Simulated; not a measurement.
A further run on [Al(CN)4]- (AlC₄N₄⁻).

```yaml
crystal:
  periodic: [false, false, false]
  atoms:
    - {symbol: Al, position_ang: [0.000697, -0.001702, 0.000418]}
    - {symbol: C, position_ang: [0.001529, -0.017161, 1.975397]}
    - {symbol: N, position_ang: [-0.000694, -0.016626, 3.141390]}
    - {symbol: C, position_ang: [1.862361, -0.008554, -0.658953]}
    - {symbol: N, position_ang: [2.961130, -0.013996, -1.049092]}
    - {symbol: C, position_ang: [-0.920982, 1.622490, -0.642132]}
    - {symbol: N, position_ang: [-1.466365, 2.581907, -1.018439]}
    - {symbol: C, position_ang: [-0.940821, -1.601978, -0.672917]}
    - {symbol: N, position_ang: [-1.496854, -2.544391, -1.075682]}
basis:
  gaussian: {orbitals: def2-mTZVP}
total_charge: -1
hamiltonian: {xc: {name: B97M-V}}
scf: {lower_state_search: off}
output: {forces: true}
```

```sh
$ dft run in.yaml --threads 4 --pin off --events-out ev --progress --plain --max-ram 8704MiB
```

Shortened log:

```
Functional definition: B97M-V
1519 factors; their error is unknown
mean field evaluation 1: about -16697.7278 eV, gradient 7.2e1 eV
mean field evaluation 2: about -16647.8913 eV, gradient 1.6e2 eV
mean field evaluation 4: about -16709.0627 eV, gradient 4.5e0 eV
mean field evaluation 8: about -16709.1143 eV, gradient 5.1e-2 eV
mean field evaluation 16: about -16709.0892 eV, gradient 7.3e-5 eV
mean field -16709.08924308 eV, -614.0477038557 hartree, gradient 4.0e-6 eV, S^2 0.000000; 0 other end points of the search recorded, 0 dependent functions left out
reference -16709.08930740 eV, -614.0477062193 hartree; 33, 33 occupied and 141, 141 virtual orbitals, 1519 factors
Total energy: -16709.08930740 eV, -614.0477062193 hartree
Atom 0 at     0.000697    -0.001702     0.000418 Å, force     0.001868    -0.005198     0.001958 eV/Å
Atom 1 at     0.001529    -0.017161     1.975397 Å, force    -0.005566     0.012598     0.824079 eV/Å
Atom 2 at    -0.000694    -0.016626     3.141390 Å, force     0.004028    -0.008587    -0.873573 eV/Å
Atom 3 at     1.862361    -0.008554    -0.658953 Å, force     0.775906    -0.004952    -0.277224 eV/Å
Atom 4 at     2.961130    -0.013996    -1.049092 Å, force    -0.822379     0.005088     0.292932 eV/Å
Atom 5 at    -0.920982     1.622490    -0.642132 Å, force    -0.386465     0.679107    -0.262469 eV/Å
Atom 6 at    -1.466365     2.581907    -1.018439 Å, force     0.409335    -0.718829     0.279177 eV/Å
Atom 7 at    -0.940821    -1.601978    -0.672917 Å, force    -0.393312    -0.662911    -0.290902 eV/Å
Atom 8 at    -1.496854    -2.544391    -1.075682 Å, force     0.416585     0.703685     0.306022 eV/Å
Dipole moment:     0.001118    -0.002713     0.000653 e Å
Checks for a lower state left out: stability, starts, cluster_reference, orbital_swaps, neighbouring_geometries, increment
```

Run time 7.5 s (4 threads of Arm Neoverse N1 on a shared host).

The highest occupied level of an anion often lies above zero with these methods, and sets without diffuse functions describe the outer electron poorly.

The dipole of an ion depends on the origin.
